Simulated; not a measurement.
No+, 101 electrons, occupied as [Rn] 5f14 7s1.

Calculated with a radial shooting solver on a logarithmic mesh with Libxc functionals: non-relativistic Kohn-Sham, PBE, spin-polarised, spherical densities, point nucleus; open shells are filled with parallel spins first (spin-orbit coupling, left out, can overturn this in heavy ions); relativity is left out, which matters for an element this heavy.

Energy parts (hartree):
total: -32794.3841
kinetic: 32788.4246
electron-nucleus: -77830.0012
Hartree: 12763.9277
exchange-correlation: -516.7351

Orbitals (lengths in bohr, moments of r in powers of bohr; <r^-3> diverges for s and p1/2; r(max) is where P^2 peaks; r(90%) holds 90 % of the orbital's charge):
orbital  occ.  eigenvalue (hartree)  <r^-3>    r(max)       <r^4>  r(90%)
1s up       1             -4573.989       -  0.009840   2.161e-07  0.0263
1s down     1             -4573.989       -  0.009840   2.161e-07  0.0263
2s up       1             -809.8967       -   0.05309  0.00003324  0.0945
2s down     1             -809.8966       -   0.05309  0.00003324  0.0945
2p up       3             -786.3440   38840   0.04103  0.00002048  0.0838
2p down     3             -786.3439   38840   0.04103  0.00002048  0.0838
3s up       1             -210.8684       -    0.1426    0.001035   0.222
3s down     1             -210.8683       -    0.1426    0.001035   0.222
3p up       3             -199.0744    8992    0.1333   0.0008881   0.214
3p down     3             -199.0744    8992    0.1333   0.0008881   0.214
3d up       5             -177.0341    1656    0.1034   0.0005542   0.191
3d down     5             -177.0341    1656    0.1034   0.0005542   0.191
4s up       1             -55.88829       -    0.3068     0.01853   0.453
4s down     1             -55.88814       -    0.3068     0.01853   0.453
4p up       3             -50.23928    2443    0.3026     0.01863   0.455
4p down     3             -50.23913    2443    0.3026     0.01863   0.455
4d up       5             -39.65117   419.2    0.2887     0.01831   0.455
4d down     5             -39.65103   419.2    0.2887     0.01831   0.455
4f up       7             -24.81558   114.3    0.2400     0.01617   0.443
4f down     7             -24.81547   114.3    0.2400     0.01617   0.443
5s up       1             -12.23356       -    0.6140      0.2963   0.904
5s down     1             -12.23337       -    0.6140      0.2963   0.904
5p up       3              -9.90299   631.2    0.6276      0.3473   0.942
5p down     3              -9.90279   631.2    0.6276      0.3472   0.942
5d up       5              -5.74821   92.73    0.6599      0.5219    1.05
5d down     5              -5.74791   92.73    0.6599      0.5218    1.04
6s up       1              -1.70592       -     1.331       8.967    2.13
6s down     1              -1.70336       -     1.331       8.888    2.12
6p up       3              -1.08592   83.99     1.463       16.04    2.46
6p down     3              -1.08164   84.55     1.462       15.69    2.45
5f up       7              -0.80019   14.68    0.7563       2.720    1.53
5f down     7              -0.79921   14.69    0.7562       2.680    1.53
7s up       1              -0.30373       -     3.637       520.2    5.90

The highest occupied level is 7s up at -8.265 eV. Spin moment in Bohr magnetons: 1.

Timing: the calculation behind this needed 0.39 s on one thread (processor not recorded).
